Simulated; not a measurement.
Reaction (ligand exchange at the Si–C bond): `C/C([SiH3])=C\F` + `[OH][Al]([OH])[F]` → `[OH][Al]([F])[O][SiH3]` + `C/C=C\F`

Isolated molecules relaxed with PBE0-D4/def2-TZVP; ΔE leaves out vibrations. CCSD(T)/CBS is the MP2 limit (def2-TZVPP, def2-QZVPP) plus CCSD(T) − MP2 in def2-TZVPP, frozen cores. Double bonds are as drawn, so ΔE can hold a change between cis and trans. Functionals use def2-TZVPP. Each species was taken in one conformer, which may not be the lowest.

```csv
level,ΔE (kcal/mol)
PBE-D4,-20.5
ωB97M-V,-24.2
HF/def2-TZVPP,-31.7
MP2/CBS(def2),-24.1
```

Problem. What does CCSD(T)/CBS give? (Best estimate.)

Solution. The calculation gave: -24.6 kcal/mol. The listed levels differ from it by 4.1, 0.4, -7.1, 0.5 kcal/mol.

Largest T1 diagnostic among the species: 0.012.

In def2-TZVPP, CCSD(T) changes the Hartree–Fock value by +7.0 kcal/mol (the triples alone add +1.2 kcal/mol) and MP2 changes it by +7.5 kcal/mol. From PBE to PBE0 (25 % exact exchange), in def2-TZVPP and without D4, ΔE moves by −1.8 kcal/mol.

CCSD(T)/CBS has its own doubt, a few kJ/mol and more with outer-core shells, so smaller differences from it don't rank the levels.

Wall times of runs on species here (6 to 12 atoms): PBE-D4/def2-TZVPP single point (4 runs), 1.8 to 2.6 s each; PBE0-D4/def2-TZVP vibrational analysis (2 runs), 79 to 81 s each. They ran on 2 to 4 threads of Arm Neoverse V1 or Arm Neoverse V2 (where recorded). Some hosts were shared with other jobs. The program was a development build.
